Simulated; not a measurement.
Po V, configuration [Hg]. Calculated with a radial shooting solver on a logarithmic mesh with Libxc functionals: scalar-relativistic Kohn-Sham, r2SCAN, spin-unpolarised, spherical densities, finite nucleus; meta-GGA in the generalised Kohn-Sham scheme; Fermi nuclear charge, rms radius 5.5628 fm.

Normalised radial functions P(r) = r R(r), r in bohr:

r	4d
0.0005988	0.0000
0.0006915	0.0000
0.0007986	0.0000
0.0009297	0.0000
0.001074	0.0000
0.00124	0.0001
0.001432	0.0001
0.001667	0.0001
0.001925	0.0002
0.002224	0.0003
0.002568	0.0004
0.00299	0.0007
0.003453	0.0010
0.003987	0.0014
0.004605	0.0021
0.005361	0.0031
0.006191	0.0046
0.00715	0.0067
0.008258	0.0097
0.009613	0.0144
0.0111	0.0208
0.01282	0.0300
0.01481	0.0429
0.0171	0.0608
0.01991	0.0872
0.02299	0.1215
0.02655	0.1672
0.03067	0.2269
0.0357	0.3076
0.04123	0.4023
0.04761	0.5143
0.05499	0.6402
0.06402	0.7791
0.07393	0.9021
0.08538	0.9959
0.09861	1.0349
0.1148	0.9853
0.1326	0.8259
0.1531	0.5437
0.1768	0.1463
0.2058	-0.3608
0.2377	-0.8620
0.2745	-1.3057
0.3171	-1.6173
0.3662	-1.7467
0.4263	-1.6756
0.4923	-1.4485
0.5686	-1.1314
0.6566	-0.7968
0.7644	-0.4897
0.8828	-0.2746
1.02	-0.1356
1.177	-0.0582
1.371	-0.0201
1.583	-0.0062
1.828	-0.0015
2.111	-0.0003
2.458	0.0000
2.839	0.0000
3.278	0.0000
3.786	0.0000
4.408	0.0000
5.09	0.0000
5.879	0.0000

4d: eigenvalue -506.05 eV, 1 radial node at r = 0.185 bohr, <r> = 0.414 bohr, 90 % of the charge inside 0.615 bohr.

Timing: the run behind this needed 0.14 s of wall time on one thread (processor not recorded).
